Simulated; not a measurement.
The tantalum ion Ta3+, configuration [Xe] 4f14 5d1.5 6d0.5 (fractional occupations, a model configuration). All-electron calculation, Dirac Kohn-Sham, PW91, spin-unpolarised, spherical densities, point nucleus; open shells fill j = l - 1/2 first. Program: a radial shooting solver on a logarithmic mesh with Libxc functionals.

Normalised radial functions P(r) = r R(r) (large component), r in bohr:

```
   r/bohr * 4f7/2 (the largest magnitude, 1.26, reaches the edge; | marks zero)
 0.001522 *
  0.00208 *
 0.002864 *
 0.003913 *
 0.005388 *
 0.007361 *
  0.01014 *
  0.01385 *
  0.01907 *
  0.02606 *
  0.03588 *
  0.04902 |*
  0.06751 | *
  0.09223 |    *
    0.127 |           *
   0.1735 |                      *
   0.2389 |                                    *
   0.3264 |                                                 *
   0.4496 |                                                      *
   0.6142 |                                                *
   0.8458 |                                   *
    1.155 |                     *
    1.591 |          *
    2.174 |   *
    2.994 |*
     4.09 *
    5.632 *
    7.694 *
     10.6 *
    14.48 *
```

4f7/2: eigenvalue -55.238 eV, 0 radial nodes, <r> = 0.641 bohr, 90 % of the charge inside 1.07 bohr.

Run time: the run behind this took 0.29 s on one thread (processor not recorded).
